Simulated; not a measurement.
Reactions of `O[SiH2]OP`.

Isolated molecules relaxed with PBE0-D4/def2-TZVP; ΔE leaves out vibrations. CBS: MP2 limit from def2 TZ/QZ plus the TZ coupled-cluster correction, frozen cores. Functionals use def2-TZVPP. B3LYP here is the variant with VWN-RPA as its local correlation; programs differ in this. Each species was taken in one conformer, which may not be the lowest.

```csv
reaction,B3LYP-D4 (kJ/mol),MP2/CBS(def2) (kJ/mol)
`O[SiH2]OP` + `[AlH2][N]1C[SiH2]1` → `PN1C[SiH2]1` + `O[SiH2][O][AlH2]`,-57,-60
`O[SiH2]OP` + `CBN` → `CB(N)P` + `O[SiH2]O`,-20,-30
`O[SiH2]OP` + `CC(C)[SiH3]` → `[SiH3]OP` + `CC([SiH3])CO`,193,205
`O[SiH2]OP` + `C[SiH](F)BS` → `PBS` + `C[SiH](F)O[SiH2]O`,-185,-197
`O[SiH2]OP` + `C#C[SiH3]` → `C#C[SiH2]O` + `[SiH3]OP`,20,20
```

(1) Give the CCSD(T)/CBS values in the same order. (An estimate is asked.)

Largest T1 diagnostic: 0.016, for `PBS`.

## Answers

(1) The calculation gave: -57, -28, 197, -189, 20 kJ/mol.

Wall times of runs on species here: PBE0-D4/def2-TZVP vibrational analysis (13 runs), 27 s to 3.1 min each. They ran on 2 to 4 threads of various AMD EPYC, Arm Neoverse and Intel Xeon processors (where recorded). Some shared hosts; development build.
